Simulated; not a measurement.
Values are calculated unless marked as measured or tabulated.
All-electron atom: Au V in [Kr] 4d10 4f14 5s2 5p5.75 5d7 5f0.25 (fractional occupations, a model configuration).

Level of theory: Dirac Kohn-Sham, RPBE, spin-unpolarised, spherical densities, finite nucleus; open shells fill j = l - 1/2 first; Fermi nuclear charge, rms radius 5.4371 fm (a radial shooting solver on a logarithmic mesh with Libxc functionals).

Energy parts (hartree):
part                       energy
total                 -19039.5006
kinetic                21859.3511
electron-nucleus      -47794.7083
Hartree                 7259.9582
exchange-correlation    -364.1016

Orbitals (lengths in bohr, moments of r in powers of bohr; r(max) is where P^2 peaks; r(90%) holds 90 % of the orbital's charge):
orbital,occ.,eigenvalue (hartree),r(max),<r^2>,<r>,r(90%)
1s1/2,2,-2964.484,0.01042,0.0003934,0.01687,0.0308
2s1/2,2,-524.3442,0.06039,0.005939,0.07047,0.110
2p1/2,2,-503.0159,0.04446,0.004202,0.05798,0.0967
2p3/2,4,-435.5681,0.05184,0.005390,0.06653,0.108
3s1/2,2,-125.2950,0.1699,0.03857,0.1833,0.270
3p1/2,2,-115.6764,0.1586,0.03516,0.1736,0.261
3p3/2,4,-100.7917,0.1735,0.04158,0.1892,0.283
3d3/2,4,-84.78299,0.1352,0.03189,0.1648,0.256
3d5/2,6,-81.58347,0.1393,0.03364,0.1696,0.263
4s1/2,2,-28.77651,0.3832,0.1871,0.4069,0.584
4p1/2,2,-24.66757,0.3814,0.1908,0.4094,0.595
4p3/2,4,-21.09867,0.4122,0.2235,0.4433,0.643
4d3/2,4,-14.36637,0.4052,0.2361,0.4518,0.675
4d5/2,6,-13.70141,0.4147,0.2477,0.4629,0.691
4f5/2,6,-5.06758,0.3733,0.2956,0.4941,0.793
4f7/2,8,-4.92719,0.3779,0.3039,0.5010,0.805
5s1/2,2,-5.95165,0.8477,0.9509,0.9213,1.31
5p1/2,2,-4.60507,0.8943,1.104,0.9899,1.43
5p3/2,3.75,-3.97833,0.9716,1.311,1.079,1.56
5d3/2,4,-2.11593,1.147,2.091,1.350,2.01
5d5/2,3,-2.04116,1.178,2.208,1.388,2.07
5f5/2,0.25,-0.70410,2.681,10.87,3.074,4.66
5f7/2,0,-0.70194,2.701,10.99,3.093,4.68

The highest occupied level is 5f5/2 at -19.159 eV. The density falls to 0.001 e/bohr^3 at r = 3.31 bohr.

Run time: the run behind this took 0.19 s of wall time on one thread (processor not recorded).
